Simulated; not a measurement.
Si₄C₄. Charge 0, multiplicity 3. Geometry r2SCAN-D4/def2-SVPD, that of the charge -1 doublet; atoms count from 1.

```
atom   x (Å)   y (Å)   z (Å)
 Si1  -1.960  -0.296   0.080
 Si2   1.476   0.680  -1.550
 Si3  -1.679  -1.628   2.000
 Si4  -0.832   1.960  -0.265
  C5   0.792  -1.030   0.231
  C6   0.763   2.169  -0.925
  C7  -0.419  -1.188   0.804
  C8   1.859  -0.666  -0.374
```

The structure comes from a short search, and lower isomers may exist.

(1) Estimate the Mulliken populations from the PBE0/def2-TZVPD orbitals of the program.

(2) Where does the spin sit?

(3) And the Mayer bond orders between bonded heavy atoms (over 0.3)?

## Answers

(1) 
| atom | charge (e) | spin (α − β) |
| --- | --- | --- |
| Si1 | -0.01 | 0.45 |
| Si2 | 0.09 | 0.51 |
| Si3 | -0.02 | 0.37 |
| Si4 | 0.03 | 0.18 |
| C5 | 0.26 | 0.16 |
| C6 | -0.09 | 0.40 |
| C7 | -0.06 | -0.13 |
| C8 | -0.20 | 0.06 |
Mulliken values and Mayer orders depend strongly on the basis. With diffuse functions, as here, like atoms can get unlike values, and bond orders can come out too low or too high.

(2) Summed by element: Si 1.50, C 0.50, of 2 unpaired in all. Largest on single atoms: Si2 0.51, Si1 0.45, C6 0.40.

(3) Si1–Si3 0.84 (2.35 Å); Si1–Si4 0.61 (2.55 Å); Si1–C7 0.78 (1.92 Å); Si2–C6 1.45 (1.77 Å); Si2–C8 0.96 (1.83 Å); Si3–C7 1.19 (1.79 Å); Si4–C6 1.91 (1.74 Å); C5–C7 1.11 (1.35 Å); C5–C8 1.77 (1.28 Å). Values over 0.3 also appear between atoms too far apart for a bond (Si2–Si4 0.42 at 2.93 Å; Si2–C5 0.32 at 2.56 Å); they arise where an orbital or an unpaired electron spreads over both atoms.
